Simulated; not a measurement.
The gradient vanishes at this geometry of [HfH3]+ (point group C3v).

```xyz
4

Hf     0.0000     0.0000     0.6302
H      1.5871     0.0000    -0.2101
H     -0.7935     1.3745    -0.2101
H     -0.7935    -1.3745    -0.2101
```
Charge +1, spin multiplicity 1.

Task: A frequency calculation with PBE/def2-TZVP with def2 ECPs, restricted follows. What does it show?

Result: Minimum. Modes (cm⁻¹): 505, 590, 590, 1818, 1818, 1844. Spin–orbit coupling is left out, which matters for heavy atoms.
